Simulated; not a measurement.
Valence configurations of the radon ion Rn2+. Method: Dirac Kohn-Sham, PBE, spin-unpolarised, spherical densities, point nucleus; open shells fill j = l - 1/2 first; computed with a radial shooting solver on a logarithmic mesh with Libxc functionals. Energies are relative to [Hg] 6p4; eigenvalues in eV.

valence,E (eV),e(4f5/2),e(4f7/2),e(5d3/2),e(5d5/2),e(6p1/2)
[Hg] 6p4,0.000,-239.04,-232.00,-67.881,-63.445,-27.827
[Xe] 4f13 5d10 6s2 6p5,219.06,-262.13,-254.91,-75.844,-71.038,-30.042
[Xe] 4f14 5d10 6s1 6p5,16.670,-241.08,-234.03,-69.726,-65.265,-28.817
[Xe] 4f13.5 5d10 6s2 6p4.5,106.88,-250.52,-243.38,-71.843,-67.222,-28.939
[Xe] 4f12 5d10 6s2 6p6,459.60,-285.78,-278.38,-83.960,-78.782,-32.227
[Xe] 4f14 5d9.5 6s2 6p4.5,20.443,-242.71,-235.67,-70.585,-66.072,-28.812
[Xe] 4f14 5d10 6p6,33.653,-243.07,-236.02,-71.516,-67.030,-29.765
[Xe] 4f13 5d9.5 6s2 6p5.5,242.44,-265.88,-258.66,-78.567,-73.684,-31.004
[Xe] 4f14 5d9 6s2 6p5,41.809,-246.39,-239.35,-73.267,-68.677,-29.778
[Xe] 4f13.5 5d10 6s1 6p5.5,124.14,-252.53,-245.40,-73.661,-69.016,-29.908

NIST lists [Hg] 6p4 as the ground configuration; this level of theory agrees among the configurations tried. The energies are those of spherical spin-averaged densities, not of single terms.

Cost: 10 timed runs behind this took 0.2 to 0.21 s of wall time each (median 0.21 s), on one thread (processor not recorded).
